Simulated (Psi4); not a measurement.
Cl2CrO2 (SMILES [O]=[Cr](=[O])([Cl])[Cl]), singlet, at a GFN2-xTB geometry (such geometries of metal compounds can be far from the true shape).

Input for Psi4:
```
memory 2 GB

molecule {
0 1
Cr    0.36161990   -0.06306063    0.11655214
O     1.44045237   -0.59234025   -0.86408389
O     0.79045337    0.20330658    1.58311746
Cl   -0.38616068    1.66825371   -0.64495912
Cl   -1.17419951   -1.39615227    0.14204619
}

set {
  basis sto-3g
}

energy('scf')
print_variables()
```

Question: What does this run give for the dipole moment, number of basis functions, total energy, nuclear repulsion energy?

Answer: 
The dipole moment is 1.52 D, the number of basis functions comes out as 46 and the total energy is -2089.3144 Eh. The nuclear repulsion energy is 501.7588 Eh.
